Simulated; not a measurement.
Consider the isomerisation: `O[C]1([GaH2])C=N1` → `O=[C]1N[CH2][GaH]1`.

Program: an electronic-structure code. Geometries: PBE0-D4/def2-TZVP. ΔE: electronic, gas phase. CCSD(T)/CBS is the MP2 limit (def2-TZVPP, def2-QZVPP) plus CCSD(T) − MP2 in def2-TZVPP, frozen cores. Functionals use def2-TZVPP. For Ga outer-core shells are correlated without core-valence functions, which leaves a few kJ/mol of doubt a bond. Scalar relativity is left out up to krypton. One conformer a species, not always the lowest. Close contacts that the SMILES don't draw, and that count in the energies: Ga···N 2.42 Å in `O=[C]1N[CH2][GaH]1`.

`O[C]1([GaH2])C=N1`:

Cartesian coordinates in Å:
```
O -0.707 0.860 1.233
C -0.043 0.268 0.163
Ga -0.058 -1.702 0.200
C 0.254 1.071 -1.001
N 1.266 0.960 -0.271
H -0.579 1.816 1.200
H -0.718 -2.482 1.382
H 0.630 -2.410 -1.018
H -0.045 1.618 -1.890
```

`O=[C]1N[CH2][GaH]1`:

Cartesian coordinates in Å:
```
O 1.455 -2.038 -0.418
C 0.678 -1.131 -0.291
N 0.867 0.033 0.413
C -0.264 0.948 0.383
Ga -1.193 -0.425 -0.770
H 1.735 0.212 0.904
H -0.028 1.906 -0.088
H -0.694 1.132 1.371
H -2.555 -0.636 -1.503
```

```
             level  ΔE (kJ/mol)  difference from CCSD(T)/CBS
           PBE0-D4       -204.2                        -21.8
        r2SCANh-D4       -201.7                        -19.3
      CAM-B3LYP-D4       -198.0                        -15.6
           ωB97M-V       -190.1                         -7.7
            B2PLYP       -195.7                        -13.3
            revPBE       -200.2                        -17.8
              PBE0       -204.1                        -21.7
           r2SCANh       -201.8                        -19.4
           LC-ωPBE       -194.2                        -11.8
       HF/def2-SVP       -193.3                        -10.9
     CCSD/def2-SVP       -180.5                          1.9
     HF/def2-TZVPP       -183.4                         -1.0
SCS-MP2/def2-TZVPP       -178.4                          4.0
     HF/def2-QZVPP       -181.7                          0.7
    MP2/def2-QZVPP       -183.0                         -0.6
SCS-MP2/def2-QZVPP       -177.2                          5.2
       CCSD(T)/CBS       -182.4                            0
```

Largest T1 diagnostic among the species: 0.017.

Leaving LDA and LC-ωPBE aside and taking each functional with its dispersion term where it has one, the values, not all of them listed here, spread over 20.0 kJ/mol, from PBE-D4 to B97M-V. LDA lies −16.8 kJ/mol from PBE without D4.

CCSD(T)/CBS has its own doubt, a few kJ/mol and more with outer-core shells, so smaller differences from it don't rank the levels.

Wall times of runs on species here (9 atoms): PBE-D4/def2-TZVPP single point (2 runs), 2 to 2.3 s each; PBE0-D4/def2-TZVPP single point (2 runs), 2.5 to 2.8 s each; r2SCANh-D4/def2-TZVPP single point (2 runs), 4.1 to 4.9 s each; B97M-V/def2-TZVPP single point (2 runs), 6.5 to 9 s each; PBE0-D4/def2-TZVP relaxation (2 runs), 20 s to 2.2 min each; CCSD(T)/def2-TZVPP single point (2 runs), 1.9 to 2.3 min each. They ran on 4 threads of Arm Neoverse V1 or Arm Neoverse V2. The hosts were shared, so the times are rough. The program was a development build.
